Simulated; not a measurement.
Reactions of CH$_{4}$F$_{2}$OSi (`O[SiH](F)CF`).

Calculated with an electronic-structure code (gas phase, PBE0-D4/def2-TZVP geometries, no zero-point term in ΔE). CCSD(T)/CBS adds triple-zeta CCSD(T) − MP2 to the extrapolated MP2 energy (def2 sets, frozen cores). This one scheme is used for every species. Functionals use def2-TZVPP. B3LYP here is the variant with VWN-RPA as its local correlation; programs differ in this. Elements past krypton have def2 core potentials. For Br, I, Ta outer-core shells are correlated without core-valence functions, which leaves a few kJ/mol of doubt a bond. Scalar relativity is left out up to krypton. One conformer a species, not always the lowest.

```tsv
reaction	CCSD(T)/CBS(def2) (kJ/mol)
`O[SiH](F)CF` + `[OH][Ta]([OH])([OH])([F])[F]` → `FC[SiH](F)F` + `[OH][Ta]([OH])([OH])([OH])[F]`	8
`O[SiH](F)CF` + `N[SiH](F)Br` → `FC[SiH2]F` + `N[Si](O)(F)Br`	6
`O[SiH](F)CF` → `OCF` + `F[SiH]`	348
`O[SiH](F)CF` + `O[SiH2]F` → `O[SiH](F)O[SiH2]F` + `CF`	?
`O[SiH](F)CF` + `[AlH2][SH]` → `O[SiH](F)[AlH2]` + `FCS`	168
`O[SiH](F)CF` → `OC[SiH](F)F`	?
`O[SiH](F)CF` → `CF` + `O[Si]F`	121
`O[SiH](F)CF` + NH₃ → `N[SiH](O)F` + `CF`	-90
`O[SiH](F)CF` + HI → `O[SiH](I)CF` + H–F	?
`O[SiH](F)CF` → `[CH]F` + `O[SiH2]F`	384
```

Q: Fill in the missing values. (Estimate.)

A: Computed: `O[SiH](F)CF` + `O[SiH2]F` → `O[SiH](F)O[SiH2]F` + `CF`: -153.7 kJ/mol; `O[SiH](F)CF` → `OC[SiH](F)F`: -39.1 kJ/mol; `O[SiH](F)CF` + HI → `O[SiH](I)CF` + H–F: +56.1 kJ/mol.

Largest T1 diagnostic: 0.018, for `[OH][Ta]([OH])([OH])([F])[F]`.

Wall-clock times of runs on species here (2 to 10 atoms): PBE0-D4/def2-TZVPP single point (23 runs), 0.15 to 6 s each; PBE0-D4/def2-TZVP vibrational analysis (20 runs), 1.2 s to 2.7 min each. They ran on 2 to 4 threads of various AMD EPYC, Arm Neoverse and Intel Xeon processors (where recorded). Some hosts were shared, and the program was a development build.
